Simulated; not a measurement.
The numbers below are computed, except where a source is named.
The mean radii <r> (bohr) of the occupied orbitals of an atom or ion are listed with their occupations. Level of theory: scalar-relativistic Kohn-Sham, LDA (Slater exchange, Perdew-Wang correlation), spin-unpolarised, spherical densities, point nucleus (a radial shooting solver on a logarithmic mesh with Libxc functionals).

orbital  occ.       <r>
1s          2  0.008648
2s          2   0.03657
2p          6   0.03878
3s          2   0.09664
3p          6    0.1093
3d         10    0.1015
4s          2    0.2064
4p          6    0.2388
4d         10    0.2471
4f         14    0.2331
5s          2    0.4033
5p          6    0.4782
5d         10    0.5355
6s          2    0.7949
5f         14    0.6114
6p          6    0.9989
6d         10     1.291
7s          1     1.742
7p          6     2.533
7d          1     6.870

Name the element and its charge.

Answer. Z = 118, oganesson, charge 0: Og in [Rn] 5f14 6d10 7s1 7p6 7d1. The 1s radius gives Z: for a bare nucleus <r> = (2 gamma + 1)/(2Z) with gamma = sqrt(1 - (Z/c)^2), 0.008546 bohr for Z = 118, and screening makes it slightly larger (0.008648 here). The occupations add up to 118, and the charge is Z minus that.

Cost: the calculation behind this took 0.26 s on one thread (processor not recorded).
